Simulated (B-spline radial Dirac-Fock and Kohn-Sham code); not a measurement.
# Magnetic form factor of the 4d shell of Fm⁶⁰⁺

System: the Fm⁶⁰⁺ ion, configuration [Kr] 4d4.

Level of theory: relativistic Hartree-Fock (Dirac-Fock) wave functions, averaged over the configuration; a B-spline atomic structure program. ⟨j_K⟩ is the integral of the 4d radial density with the spherical Bessel function j_K(4πsr), s = sin θ/λ.

```csv
s (Å⁻¹),⟨j0⟩,⟨j2⟩,⟨j4⟩
0,1.0000,0.0000,0.0000
0.06,0.9977,0.0009,0.0000
0.08,0.9960,0.0016,0.0000
0.1,0.9937,0.0025,0.0000
0.12,0.9909,0.0036,0.0000
0.15,0.9859,0.0056,0.0000
0.19,0.9774,0.0090,0.0000
0.24,0.9641,0.0142,0.0001
0.3,0.9445,0.0220,0.0002
0.38,0.9122,0.0345,0.0004
0.48,0.8632,0.0532,0.0011
0.61,0.7874,0.0813,0.0027
0.76,0.6876,0.1164,0.0061
0.96,0.5446,0.1621,0.0140
1.21,0.3699,0.2080,0.0297
1.52,0.1895,0.2350,0.0568
```

Radial moments of the shell: ⟨r²⟩ = 0.08582, ⟨r⁴⟩ = 0.01073, ⟨r⁶⟩ = 0.001748 in powers of bohr.

Values without a named source are computed, but for edge energies of neutral atoms, which are taken from tables.
